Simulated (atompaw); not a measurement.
Scattering properties, PAW (atompaw) potential for erbium

```json
{"Element": "Er", "Generator": "atompaw 4.2.0.5", "Type": "PAW", "Functional": "PBE", "Relativity": "scalar-relativistic", "Frozen core": "[Kr] 4d10", "Valence charge": "22", "Reference configuration": "4f12 5s2 5p6 5d0 6s0 6p0 (charge +2)", "Partial waves": "5s (bound): rc 1.85 bohr; 6s (bound, empty): rc 1.95 bohr; 5p (bound): rc 2.60 bohr; 6p (bound, empty): rc 3.00 bohr; 5d (bound, empty): rc 3.00 bohr; 5d channel at 1.15 Ry: rc 3.00 bohr; 4f (bound): rc 1.00 bohr; 4f channel at 2.75 Ry: rc 1.00 bohr", "Local potential": "ultrasoft scheme with l = 4 at -0.5 Ry, radius 2.95 bohr", "Core correction": "smooth core density matched at 2.00 bohr", "Augmentation charge": "besselshape compensation charge, radius 2.95 bohr; PAW radius 3.00 bohr; waves and projectors: custom rrkj gramschmidtortho"}
```

The phase is arctan(r·u′/u) with u = r·R(r), unwrapped; energies in Ry, scanned from -7 to 5 Ry. A pole is an energy at which the radial function vanishes at the test radius. The pseudo phase is shifted by a multiple of π to meet the all-electron one at the reference energy, and phase errors are pseudo minus all-electron; the curves can meet again beyond the range given. Levels narrower than the energy grid can be missing from the lists of poles.

Problem. For each channel, where are the poles, and over which energies does the pseudopotential scatter like the atom?

Solution.

```tsv
channel	radius (bohr)	reference energy (Ry)	poles, all-electron	poles, pseudo	unbroken range about the reference energy with phases within 0.05 rad	phase error 1 Ry above the reference energy (rad)
s	3.00	-1.09	-4.84, 0.93	-4.84, 0.91	below 3.7	-0.001
p	3.00	-0.76	-2.90, 2.23	-2.90, 2.46	below 3.9	+0.015
d	3.00	-0.99	-0.41, 4.54	-0.40	below 1.8	+0.004
f	3.00	-1.28	-1.25, 2.33	-1.25, 2.33	below 4.6	-0.004
```

Phases in the d channel:

```tsv
E (Ry)	all-electron	pseudo
-7.00	1.435	1.438
-6.76	1.432	1.435
-6.52	1.429	1.433
-6.28	1.425	1.429
-6.04	1.422	1.426
-5.80	1.418	1.422
-5.56	1.414	1.418
-5.32	1.410	1.414
-5.08	1.405	1.409
-4.84	1.399	1.404
-4.60	1.394	1.399
-4.36	1.387	1.392
-4.12	1.380	1.385
-3.88	1.372	1.377
-3.64	1.362	1.368
-3.40	1.351	1.357
-3.16	1.338	1.344
-2.92	1.322	1.328
-2.68	1.302	1.308
-2.44	1.276	1.283
-2.20	1.241	1.247
-1.96	1.188	1.195
-1.72	1.098	1.106
-1.48	0.911	0.920
-1.24	0.351	0.359
-1.00	-0.842	-0.842
-0.76	-1.342	-1.341
-0.52	-1.521	-1.518
-0.28	-1.617	-1.614
-0.04	-1.685	-1.681
0.20	-1.743	-1.740
0.44	-1.804	-1.801
0.68	-1.877	-1.875
0.92	-1.977	-1.976
1.16	-2.137	-2.137
1.40	-2.437	-2.433
1.64	-3.024	-2.996
1.88	-3.722	-3.670
2.12	-4.124	-4.076
2.36	-4.325	-4.283
2.60	-4.439	-4.401
2.84	-4.511	-4.475
3.08	-4.562	-4.527
3.32	-4.600	-4.565
3.56	-4.630	-4.594
3.80	-4.655	-4.617
4.04	-4.676	-4.637
4.28	-4.694	-4.654
4.52	-4.711	-4.668
4.76	-4.727	-4.681
5.00	-4.743	-4.692
```

The atompaw run behind this took 22 s of wall time on one thread (processor not recorded).
